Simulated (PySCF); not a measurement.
Intended: C₃H₅, doublet, at a GFN2-xTB geometry, PySCF with PBE0/cc-pVDZ.

Input for PySCF:
```python
from pyscf import gto, scf, dft

mol = gto.Mole()
mol.atom = '''
    C     1.325170    0.179964   -0.009489
    C     0.060959    0.441362   -0.016029
    H     2.256522    0.693605   -0.030098
    H    -0.311249    1.475660   -0.052421
    C    -1.045896   -0.572802    0.022998
    H    -0.642507   -1.580553    0.058364
    H    -1.670082   -0.408215    0.900581
    H    -1.674084   -0.471648   -0.861307
'''
mol.basis = 'cc-pvdz'
mol.charge = 0
mol.spin = 1
mol.verbose = 4
mol.build()

mf = dft.UKS(mol)
mf.xc = 'pbe0'
mf.kernel
print('E =', mf.e_tot)
```

The log (banner, timings and long lists left out):

```
PySCF version 2.14.0

[INPUT] verbose = 4
[INPUT] num. atoms = 8
[INPUT] num. electrons = 23
[INPUT] charge = 0
[INPUT] spin (= nelec alpha-beta = 2S) = 1
[INPUT] symmetry False subgroup None
[INPUT] Mole.unit = angstrom
[INPUT] Symbol           X                Y                Z      unit          X                Y                Z       unit  Magmom
[INPUT]  1 C      1.325170000000   0.179964000000  -0.009489000000 AA    2.504208368490   0.340082672281  -0.017931611196 Bohr   0.0
[INPUT]  2 C      0.060959000000   0.441362000000  -0.016029000000 AA    0.115195814827   0.834053301790  -0.030290420051 Bohr   0.0
[INPUT]  3 H      2.256522000000   0.693605000000  -0.030098000000 AA    4.264208574056   1.310723488629  -0.056876976897 Bohr   0.0
[INPUT]  4 H     -0.311249000000   1.475660000000  -0.052421000000 AA   -0.588175366545   2.788593252976  -0.099061333176 Bohr   0.0
[INPUT]  5 C     -1.045896000000  -0.572802000000   0.022998000000 AA   -1.976456994778  -1.082438903603   0.043459921413 Bohr   0.0
[INPUT]  6 H     -0.642507000000  -1.580553000000   0.058364000000 AA   -1.214162263116  -2.986812295360   0.110291975534 Bohr   0.0
[INPUT]  7 H     -1.670082000000  -0.408215000000   0.900581000000 AA   -3.155997585566  -0.771414549939   1.701851442987 Bohr   0.0
[INPUT]  8 H     -1.674084000000  -0.471648000000  -0.861307000000 AA   -3.163560269516  -0.891285547199  -1.627634339171 Bohr   0.0

nuclear repulsion = 64.773476917955
number of shells = 30
number of NR pGTOs = 113
number of NR cGTOs = 67
basis = cc-pvdz
ecp = {}
E = 0
```

**Question.** Find the mistake and give the fix.

**Answer.** mf.kernel was named but not called. No SCF is run; the script ends without an error and prints an energy of 0. Mend: mf.kernel().
```diff
 mf.xc = 'pbe0'
-mf.kernel
-print('E =', mf.e_tot)
+mf.kernel()
```
The mended run converges to -117.07475 Eh.
